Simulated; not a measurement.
`N[SiH2][SnH3]` + `CCl` → `ClC[SiH2][SnH3]` + NH₃  (formal exchange of groups at the Si–N bond)

Calculated with an electronic-structure code (gas phase, PBE0-D4/def2-TZVP geometries, no zero-point term in ΔE). CCSD(T)/CBS is the MP2 limit (def2-TZVPP, def2-QZVPP) plus CCSD(T) − MP2 in def2-TZVPP, frozen cores. This one scheme is used for every species. Functionals use def2-TZVPP. Elements past krypton have def2 core potentials. For Sn outer-core shells are correlated without core-valence functions, which leaves a few kJ/mol of doubt a bond. One conformer a species, not always the lowest.

```csv
species,PBE-D4 energy (Eh)
`N[SiH2][SnH3]`,-562.56347
`CCl`,-499.89267
`ClC[SiH2][SnH3]`,-1005.93023
NH₃,-56.51101
```

Task: Work out ΔE.

Result: ΔE = (-1005.93023) + (-56.51101) − (-562.56347) − (-499.89267) = 0.01490 Eh = +39.1 kJ/mol. CCSD(T)/CBS gives +43.0 kJ/mol.

Largest T1 diagnostic among the species: 0.012.

In def2-TZVPP, CCSD(T) changes the Hartree–Fock value by −19.8 kJ/mol (the triples alone add −3.2 kJ/mol) and MP2 changes it by −19.5 kJ/mol. The D4 term adds −7.4 kJ/mol with B3LYP and −4.2 kJ/mol with PBE0; it sums over pairs of atoms, weighted by their polarisabilities, and B3LYP, whose exchange is more repulsive, gets the larger term. Leaving LDA and LC-ωPBE aside and taking each functional with its dispersion term where it has one, the values, not all of them listed here, spread over 12.7 kJ/mol, from revPBE-D4 to B2PLYP.

B3LYP here is the variant with VWN-RPA as its local correlation; programs differ in this.

Wall times of runs on species here (4 to 11 atoms): PBE-D4/def2-TZVPP single point (4 runs), 1.1 to 4 s each on 2 to 4 threads; LC-wPBE/def2-TZVPP single point (3 runs), 0.75 to 5.5 s each on 2 to 4 threads; CCSD(T)/def2-QZVPP single point (2 runs), 10 to 28 s each on 2 threads; PBE0-D4/def2-TZVP vibrational analysis (4 runs), 7.5 s to 4.1 min each on 2 to 4 threads. They ran on various AMD EPYC and Arm Neoverse processors (where recorded). Some hosts were shared, and the program was a development build.
